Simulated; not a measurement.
Question: Species: Es12+. Configuration: [Hg] 5f5 6p2. All-electron calculation, scalar-relativistic Kohn-Sham, PBE, spin-unpolarised, spherical densities, finite nucleus; Fermi nuclear charge, rms radius 5.85 fm (estimated from 0.836 A^(1/3) + 0.57 fm). Program: a radial shooting solver on a logarithmic mesh with Libxc functionals. Some entries of the table are withheld. Estimate them.

orbital  occ.  eigenvalue (hartree)  <1/r> (bohr^-1)
1s          2             -5115.651              (1)
2s          2             -990.9498            33.25
2p          6             -801.8741            26.56
3s          2             -261.8916              (2)
3p          6             -210.2721            10.31
3d         10             -170.3966            9.474
4s          2             -75.27793            5.334
4p          6                   (3)            4.596
4d         10             -43.25861            4.148
4f         14             -27.81045            3.811
5s          2             -23.16605            2.476
5p          6             -17.72436            2.121
5d         10             -12.43841            1.811
6s          2              -8.95044            1.187
5f          5              -7.38888            1.425
6p          2                   (4)            1.014

Answer: 
(1) 1s <1/r> (bohr^-1): 140.8
(2) 3s <1/r> (bohr^-1): 12.16
(3) 4p eigenvalue (hartree): -58.45255
(4) 6p eigenvalue (hartree): -7.25488

Cost: the run behind this needed 0.26 s of wall time on one thread (processor not recorded).
